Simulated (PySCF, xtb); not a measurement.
B(F)(OH)2(NH3) (BFH5NO2), SMILES N.OB(O)F (of its parts, which are bonded in the computed structure), neutral, multiplicity 1. Other conformers were not sampled.

Harmonic wavenumbers (cm⁻¹) from GFN2-xTB in xtb at its own minimum, in rising order: 50, 170, 205, 228, 284, 363, 391, 404, 501, 522, 536, 789, 921, 935, 1100, 1193, 1245, 1501, 1517, 3447, 3497, 3498, 3674, 3678.

**Question.** What does PBE-D3(BJ)/def2-SVP run with PySCF give at its own minimum? (An estimate is asked for; the answer gives what the named calculation found.)

**Answer.** 70, 196, 234, 293, 322, 404, 424, 449, 602, 735, 752, 826, 948, 1044, 1196, 1216, 1276, 1552, 1559, 3383, 3515, 3524, 3764, 3778. Paired by order, the mean absolute difference is 64 cm⁻¹ and the zero-point energies are 43.8 and 45.8 kcal/mol.
